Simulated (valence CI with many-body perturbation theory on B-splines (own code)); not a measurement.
Values are calculated unless marked as measured or tabulated.
**Hyperfine factors and g values of Ds⁴⁵⁺**

Level of theory: valence CI with perturbative core correlation (CI+MBPT): five valence electrons over a frozen Dirac-Fock core [Kr] 4d10 4f14, radial functions for each j: 9 s, 9 p, 8 d, 6 f, 3 g, 1 h, with the one-electron correlation potential Σ1 (screened to all orders), the two-electron term Σ2, the three-electron term Σ3, Breit, model QED; selected single and double excitations, second order for the rest (own B-spline code, finite nucleus).

No measured spectrum was set against this ion. As an estimate, large intervals hold to a few tenths of a per cent, small ones and those within an open d or f shell to about a per cent. The list stops below the first excitations out of the core. The start configuration was taken from a lighter ion of the sequence.

A/g_I is the dipole constant over the nuclear g factor μ/I (μ in nuclear magnetons, uniformly magnetised nucleus), B/Q the quadrupole constant per barn. Both hold the static response of the core; the bare values leave it out. Large factors of s and p1/2 electrons are usually good to 5 to 10 %; those of open d and f shells near neutrality can be off by tens of per cent, and small factors of p3/2, d and f electrons come from cancelling terms and can be off by a factor of two or in sign, in half-filled shells by more. B is blank for J = 1/2, where it vanishes, and for nearly pure S terms. Energies count from the lowest level.

Levels are named by their leading jj configuration (3d3/2^4 stands for four electrons in 3d with j = 3/2), which in mixed levels can hold well under half, so a name can repeat and another be missing.

```
                     Level  E (cm⁻¹)      g  A/g_I (MHz)  A/g_I bare  B/Q (MHz/b)  B/Q bare
(5s^2 5p1/2^2 5p3/2) J=3/2         0  1.339        71200       65800       177000    170000
(5s^2 5p1/2^2 5d3/2) J=3/2   1315300  0.789        39000       36800        33300     30300
(5s^2 5p1/2^2 5d5/2) J=5/2   1687200  1.200        13100       12400        22000     18900
(5s^2 5p1/2 5p3/2^2) J=3/2   1866500  1.463      -344000     -336000        11400     10900
(5s^2 5p1/2 5p3/2^2) J=5/2   1900900  1.195       488000      470000          323       362
(5s^2 5p1/2 5p3/2^2) J=1/2   1948900  0.658      2160000     2080000                       
(5s 5p1/2^2 5p3/2^2) J=5/2   2739500  1.468      1090000     1050000        31200     30000
(5s 5p1/2^2 5p3/2^2) J=1/2   2842700  2.031      5110000     4930000                       
(5s 5p1/2^2 5p3/2^2) J=3/2   2849700  1.187      -921000     -894000       -22700    -22000
```

Run time: the run behind this needed 2.2 min of wall time on one thread of Arm Neoverse V1. The host was shared with other jobs, which can slow a run.
